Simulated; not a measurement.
Hg V, 76 electrons, occupied as [Kr] 4d10 4f14 5s2 5p5 5d8 6s1 (not the ground configuration). Calculated with a radial shooting solver on a logarithmic mesh with Libxc functionals: scalar-relativistic Kohn-Sham, HCTH/407, spin-unpolarised, spherical densities, point nucleus.

Unscreened Slater integrals over Kohn-Sham orbitals (eV).

integral,value
"F0(6s,6s)",11.852
"F0(6s,5d)",13.816
"G2(6s,5d)",2.9946
"F0(6s,5p)",14.427
"G1(6s,5p)",1.2618
"F0(6s,4f)",15.533
"G3(6s,4f)",0.53862
"F0(5d,5d)",18.936
"F2(5d,5d)",10.021
"F4(5d,5d)",6.7311
"F0(5d,5p)",21.003
"F2(5d,5p)",10.722
"G1(5d,5p)",13.085
"G3(5d,5p)",8.1743
"F0(5d,4f)",24.193
"F2(5d,4f)",6.0148
"F4(5d,4f)",2.8537
"G1(5d,4f)",1.9010
"G3(5d,4f)",1.8537
"G5(5d,4f)",1.5021
"F0(5p,5p)",24.125
"F2(5p,5p)",13.052
"F0(5p,4f)",29.680
"F2(5p,4f)",9.2671
"G2(5p,4f)",3.3833
"G4(5p,4f)",2.9135
"F0(4f,4f)",51.871
"F2(4f,4f)",25.929
"F4(4f,4f)",16.549
"F6(4f,4f)",11.989

Derived for the open shells (J is the average intra-shell exchange parameter used in DFT+U). 5p: J = F2/5 = 2.610 eV. 5d: Racah B = F2/49 - 5 F4/441 = 0.1282 eV, C = 35 F4/441 = 0.5342 eV, C/B = 4.17, F4/F2 = 0.672, J = (F2 + F4)/14 = 1.197 eV.

The calculation behind this needed 0.3 s (wall time) on one thread (processor not recorded).
